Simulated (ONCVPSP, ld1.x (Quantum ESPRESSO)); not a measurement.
# Pseudopotentials across the periodic table

Generated with ld1.x 7.5 (TM, RRKJ, ultrasoft, PAW), atompaw 4.2 or ONCVPSP 4.0.1. The cutoff is in Ry: for ld1.x and atompaw files where the sum of valence levels is converged to 10 mRy in a Bessel basis, for ONCV files where the hardest occupied wave has 1 mHa per electron of residual kinetic energy. The error is the largest all-electron minus pseudo excitation energy over each file’s own four to seven test configurations (ionisations up to +4, promotions, holes and added fractions of an electron), all of which were solved. The labels leave out finer settings (local radius, basis sizes, second energies), which also bear on the numbers. Spin-polarised tests are not counted. The rows are a selection from randomly drawn settings: files with unsolved tests, undetermined cutoffs or missed reference levels are left out.

A true bound ghost makes a file unfit for plane-wave use even where its test errors are small: the radial tests pick states by their node count and pass the ghost by.

```csv
element,potential,cutoff (Ry),largest error (meV),bound ghosts
Rb,"ONCV, PBE, scalar-relativistic, rc 2.60/2.05/2.65 (spd), local smoothed, core correction yes, reference 4s2 4p6 5s1, qcut 4.2/5.5/3.2, projectors 2/2/1",13,-250,d
Tb,"TM, LDA (PZ), scalar-relativistic, rc 3.55/4.20/2.05 (spd), local p, core correction yes, reference 5d1 6s1 6p1",15,-104,none
Ta,"ONCV, PW91, scalar-relativistic, rc 1.90/1.35/2.12 (spd), local smoothed, core correction yes, reference 5s2 5p6 5d3 6s1, qcut 7.7/5.6/4.5, projectors 2/2/2",179,-73,s
At,"TM, PBE, scalar-relativistic, rc 1.35/2.10/1.25 (spd), local s, core correction no, reference 5d10 6s2 6p5",110,-75,none
```

(1) Fill in the row for Lu: ONCV, PBE, scalar-relativistic, rc 2.05/1.35/2.90/0.90 (spdf), local smoothed, core correction yes, reference 4f13.5 5s2 5p6 5d1.5 6s2, qcut 6.1/5.3/6.5/20.2, projectors 2/2/2/1.

(2) Fill in the row for C: ONCV, PBE, non-relativistic, rc 1.92/2.60 (sp), local smoothed, core correction yes, reference 2s2 2p2, qcut 5.8/4.9, projectors 2/2.

Results:

(1) cutoff 335 Ry, largest error -52 meV, bound ghosts: s, d.

(2) cutoff 18 Ry, largest error +1600 meV, bound ghosts: none.

Run times: 6 timed runs behind this took 2.2 to 8.4 s of wall time each (median 3.8 s), on one thread (processor not recorded).
